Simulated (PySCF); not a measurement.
## Partners of cyanamide

Gas-phase complexes of cyanamide, each in one structure from a short search with a few starts, optimised by PBE0-D3(BJ)/def2-SVPD; other ways of binding may lie lower. Energies in kcal/mol, wB97M-D3(BJ)/def2-TZVPD, counterpoise-corrected (PySCF): interaction is complex less parts frozen as they stand in it, binding adds what it costs to deform them. Contacts are written partner···cyanamide; electrostatic, Pauli and orbital are terms of the uncorrected same energy, whose rest is dispersion or correlation.

Frequency runs check only 4 of the 5 structures; these show no clear imaginary mode.

Q: Order these partners of cyanamide by binding energy, strongest first: phosphine, hydrogen selenide, ammonia, acetylene, silane.

A: ammonia (-8.2), acetylene (-4.6), phosphine (-3.7), hydrogen selenide (-2.2), silane (-1.4).
```csv
partner,contact,distance (Å),binding,interaction,electrostatic,Pauli,orbital
ammonia,N···H,1.90,-8.2,-8.8,-15.4,14.5,-7.1
acetylene,C···H,2.58,-4.6,-4.9,-5.6,4.4,-2.1
phosphine,P···H,2.71,-3.7,-3.9,-5.2,4.8,-2.2
hydrogen selenide,H···N,2.22,-2.2,-2.3,-4.6,5.3,-2.4
silane,Si···H,3.19,-1.4,-1.5,-1.0,1.8,-1.0
```

Timing: 9 timed runs behind this (inputs of 8 to 10 atoms) needed 31 s to 8.9 min of wall time each (median 88 s), on one thread of various AMD EPYC, Arm Neoverse and Intel Xeon processors. The hosts were shared with other jobs, which can slow a run.
